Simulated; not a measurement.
Reactions of `[CH3][Al]([NH2])[SH]`.

Computed with an electronic-structure code on PBE0-D4/def2-TZVP structures; ΔE is electronic, products minus reactants. CBS: MP2 limit from def2 TZ/QZ plus the TZ coupled-cluster correction, frozen cores. Small cases extrapolate CCSD(T) itself. No spin–orbit coupling; open shells (•) take unrestricted orbitals. Spin–orbit coupling would lower the free atoms: a little for Al, C, S. For Br outer-core shells are correlated without core-valence functions, so the limit isn't a true one: a few kJ/mol of doubt a bond, and 10 to 20 or more in all where bonds break to atoms. Scalar relativity is left out up to krypton. Each species was taken in one conformer, which may not be the lowest.

```tsv
reaction	CCSD(T)/CBS(def2) (kJ/mol)
`[CH3][Al]([NH2])[SH]` + HBr → `[CH3][Al]([SH])[Br]` + NH₃	-80
`[CH3][Al]([NH2])[SH]` + `C=CC(C)C` → `[CH3][Al]([CH3])[NH2]` + `C=CC(C)S`	122
`[CH3][Al]([NH2])[SH]` → `[NH2][Al][SH]`• + `[CH3]`•	?
`[CH3][Al]([NH2])[SH]` → Al• + C• + 6 H• + N• + S•	3454
`[CH3][Al]([NH2])[SH]` + HCl → `[CH3][Al]([NH2])[Cl]` + H₂S	-56
`[CH3][Al]([NH2])[SH]` → `[AlH2][NH]CS`	246
`[CH3][Al]([NH2])[SH]` → `NC[S][AlH2]`	236
`[CH3][Al]([NH2])[SH]` + `F[SiH3]` → `[CH3][Al]([NH2])[SiH2]F` + H₂S	?
`[CH3][Al]([NH2])[SH]` + NH₃ → `[NH2][Al]([NH2])[SH]` + CH₄	?
`[CH3][Al]([NH2])[SH]` + silanol → `[NH2][Al]([SH])[O][SiH3]` + CH₄	-163
```

Question: Fill in the missing values. (An estimate is asked.)

Answer: Computed: `[CH3][Al]([NH2])[SH]` → `[NH2][Al][SH]`• + `[CH3]`•: +364.1 kJ/mol; `[CH3][Al]([NH2])[SH]` + `F[SiH3]` → `[CH3][Al]([NH2])[SiH2]F` + H₂S: +123.2 kJ/mol; `[CH3][Al]([NH2])[SH]` + NH₃ → `[NH2][Al]([NH2])[SH]` + CH₄: -85.1 kJ/mol.

Largest T1 diagnostic: 0.018, for Al•.

Extrapolated directly: `[CH3][Al]([NH2])[SH]` → Al• + C• + 6 H• + N• + S•.

Wall-clock times of runs on species here (2 to 15 atoms): PBE0-D4/def2-TZVP relaxation (20 runs), 0.6 s to 3.3 min each; PBE0-D4/def2-TZVP vibrational analysis (17 runs), 1.5 s to 3.5 min each. They ran on 2 to 4 threads of various AMD EPYC, Arm Neoverse and Intel Xeon processors (where recorded). Some hosts were shared, so the times are rough. The program was a development build.
